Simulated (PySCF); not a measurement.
**Substituent effects on chemical shifts**

Parent skeleton `[CH3:1][O:2][SiH2:3][CH2:4][CH:5]=[C:6]=[O:7]`; one hydrogen on atom 5 is replaced by X. Hydrogens on one atom are averaged.

- GFN2-xTB structure
- shielding tensors at PBE0/pcSseg-1 (GIAO)
- program: PySCF 2.14.0 with density-fitted response routines
- gas phase, non-relativistic, one computed conformer, rapidly exchanging positions averaged

Referencing at the same level of theory: TMS for ¹³C (σ = 186.93 ppm), ²⁹Si (σ = 349.16 ppm), ¹H (σ = 31.72 ppm); ¹⁷O (σ = 336.08 ppm) vs H2O.

Parent (X = H): C1 54.6, O2 -6.4, Si3 -17.2, C4 7.8, C5 13.1, C6 205.5, O7 385.8, H(C1) 3.86, H(Si3) 4.88 ppm. Effects are Δδ = δ(X) − δ(H), positive for deshielding.

Known members:
```csv
X,C1,O2,Si3,C4,C5,C6,O7,H(C1),H(Si3)
COCH3,-1.4,+33.2,-15.5,+3.6,+33.7,-1.9,+18.2,-0.13,+0.18
Cl,-0.3,+4.6,+3.9,+8.9,+49.3,+18.7,+80.2,-0.05,+0.15
cPr,-1.0,+14.5,+0.2,+5.9,+19.8,+8.7,+31.3,-0.07,+0.11
SSiH3,-1.8,+8.4,-3.9,+7.8,+12.1,-7.6,-17.6,-0.14,-0.07
OCH3,-0.4,+0.2,-7.6,+8.7,+82.2,+56.5,+189.4,-0.04,+0.03
```

Four more derivatives gave (Δδ, ppm):
```
compound    C1    O2   Si3    C4     C5     C6     O7  H(C1)  H(Si3)
       1  -0.3  +0.9  +2.5  +2.3  +16.7   +1.3   +9.1  -0.04   +0.09
       2  -0.3  +6.1  -1.8  +4.0   +5.7  +13.7  +34.9  -0.06   +0.00
       3  -0.3  +1.8  +0.4  +5.4  +19.2   +3.5  +12.8  -0.02   +0.06
       4  -0.3  +1.1  +2.1  +2.5  +15.8   +6.8  +16.9  -0.05   +0.09
```

Their substituents are C2H5, CH2F, CH=NMe, propynyl. Which is which?

## Answers

1: X = CH2F (CO[SiH2]CC(=C=O)CF); 2: X = propynyl (CC#CC(=C=O)C[SiH2]OC); 3: X = CH=NMe (C/N=C\C(=C=O)C[SiH2]OC); 4: X = C2H5 (CCC(=C=O)C[SiH2]OC).

Unscaled 17O shifts of doubly bonded oxygen tend to come out too high, by tens of ppm or more. Experimental scales use liquid or dissolved standards, which lie at an offset from isolated H2O (liquid H2O: subtract about 36 ppm).

Run times: 10 timed runs behind this (PBE0/pcSseg-1 NMR shielding; inputs of 15 to 22 atoms) needed 22 s to 2.1 min of wall time each (median 95 s), on one thread of Arm Neoverse N1 or Arm Neoverse V1. The hosts were shared, so the times are rough.
